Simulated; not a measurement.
## Strength of the C–C bond: C3H8AlF → Al(CH2)(CH3)F + CH3

Species: C3H8AlF `C[CH2][Al]([CH3])[F]`, singlet; Al(CH2)(CH3)F, doublet; CH3 `[CH3]`, doublet. 

Shapes, held fixed at every level: PBE0-D4/def2-TZVP. Flexible molecules stand in one conformer, not always the lowest. Programs: an electronic-structure code. Electronic energies: no zero-point or thermal term.

Estimate ΔE of this reaction.

The highest level, CCSD(T)/CBS estimate, gives ΔE = +367.6 kJ/mol; the levels span +225.4 to +447.0. The column of differences is taken from that level and isn't an error. Hartree–Fock misses the correlation of the pair that is broken and comes out low. No measured value is set beside it here. Open shells run unrestricted unless RO is named. The CBS estimate extrapolates MP2 from def2-TZVPP and def2-QZVPP and adds CCSD(T) − MP2 in the triple-zeta set, cores frozen. Core time is wall time times threads, on shared x86 and Arm servers, and rough.

```json
{"level": "HF/def2-TZVPP", "kind": "Hartree–Fock", "ΔE (kJ/mol)": "+225.4", "less CCSD(T)/CBS estimate": "-142.2", "core time (sum over the molecules)": "–"}
{"level": "SPW92/def2-TZVPP", "kind": "LDA", "ΔE (kJ/mol)": "+447.0", "less CCSD(T)/CBS estimate": "+79.4", "core time (sum over the molecules)": "9.1 s"}
{"level": "B3LYP-D4/def2-TZVPP", "kind": "global hybrid", "ΔE (kJ/mol)": "+350.0", "less CCSD(T)/CBS estimate": "-17.6", "core time (sum over the molecules)": "32 s"}
{"level": "r2SCAN0-D4/def2-TZVPP", "kind": "global hybrid", "ΔE (kJ/mol)": "+334.1", "less CCSD(T)/CBS estimate": "-33.5", "core time (sum over the molecules)": "37 s"}
{"level": "B2PLYP/def2-TZVPP", "kind": "double hybrid", "ΔE (kJ/mol)": "+351.1", "less CCSD(T)/CBS estimate": "-16.5", "core time (sum over the molecules)": "34 s"}
{"level": "CCSD(T)/def2-SVP", "kind": "coupled cluster or CI", "ΔE (kJ/mol)": "+362.9", "less CCSD(T)/CBS estimate": "-4.7", "core time (sum over the molecules)": "39 s"}
{"level": "CCSD/def2-TZVPP", "kind": "coupled cluster or CI", "ΔE (kJ/mol)": "+346.6", "less CCSD(T)/CBS estimate": "-21.0", "core time (sum over the molecules)": "–"}
{"level": "CCSD(T)/CBS estimate", "kind": "coupled cluster or CI", "ΔE (kJ/mol)": "+367.6", "less CCSD(T)/CBS estimate": "0.0", "core time (sum over the molecules)": "22 min"}
```

Cost: 20 of the runs behind this (inputs of 4 to 13 atoms) took 0.25 s to 4.1 min of wall time each (median 3.9 s), on 2 to 4 threads of AMD EPYC 7B13 (where recorded). Of these: B3LYP-D4/def2-TZVPP single point (3 runs, 4 to 13 atoms), 0.45 to 6 s each; r2SCAN0-D4/def2-TZVPP single point (3 runs, 4 to 13 atoms), 0.85 to 6.5 s each; CCSD(T)/def2-SVP single point (3 runs, 4 to 13 atoms), 0.4 to 7 s each; PBE0-D4/def2-TZVP vibrational analysis (2 runs, 4 to 9 atoms), 3.1 to 82 s each; CCSD(T)/def2-TZVPP single point (3 runs, 4 to 13 atoms), 1.1 s to 4.1 min each. The times give a sense of scale, and aren't a controlled comparison. Some hosts were shared, so the times are rough. The program was a development build.
